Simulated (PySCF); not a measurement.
**¹⁵N chemical shifts**

A single conformation, equivalent nuclei averaged, relativity neglected, isolated molecule. Coordinates at the GFN2-xTB level; GIAO PBE0/pcSseg-1 shieldings; PySCF 2.14.0 with density-fitted response routines.

Shieldings were converted by a linear fit to measured shifts: ¹⁵N (scatter 6.3 ppm rms vs CH3NO2, solution or neat liquid). Occasional misses reach two or three times the rms, and more in compound classes unlike the fitted ones.

Problem. Give the ¹⁵N shifts of `C=C[C@@H](CF)[C@H](C)CN`, `CSS/C=C\[SiH2]C#N`, `[SiH3]N1C[SiH2]N([SiH2]Cl)[SiH2]1`.

Solution. 
```csv
compound,environment,δ (ppm)
C=C[C@@H](CF)[C@H](C)CN,amine nitrogen,-359.8
CSS/C=C\[SiH2]C#N,nitrile nitrogen,-61.5
[SiH3:1][N:2]1[CH2:3][SiH2:4][N:5]([SiH2:6][Cl:7])[SiH2:8]1,"N5: nitrogen bonded to 3 Si, in a 5-membered ring",-368.2
[SiH3:1][N:2]1[CH2:3][SiH2:4][N:5]([SiH2:6][Cl:7])[SiH2:8]1,"N2: nitrogen bonded to C, 2 Si, in a 5-membered ring",-396.2
```

Problem. Order these by ¹⁵N shift, lowest first.
A. N[Si](F)(F)[SiH3]
B. CC#CC[Si@@H](Cl)CC#N
C. CSS/C=C/[SiH2]C#N
D. C[C@@H](Cl)CC(=O)N(C)C

Solution. A (-353.4 ppm, nitrogen bonded to Si, 2 H), D (-287.7 ppm, amide-type nitrogen), B (-120.2 ppm, nitrile nitrogen), C (-60.4 ppm, nitrile nitrogen).

Timing: 7 timed runs behind this (PBE0/pcSseg-1 NMR shielding; inputs of 10 to 23 atoms) took 8.3 s to 2.1 min of wall time each (median 68 s), on one thread of various Arm Neoverse and Intel Xeon processors. The hosts were shared with other jobs, which can slow a run.
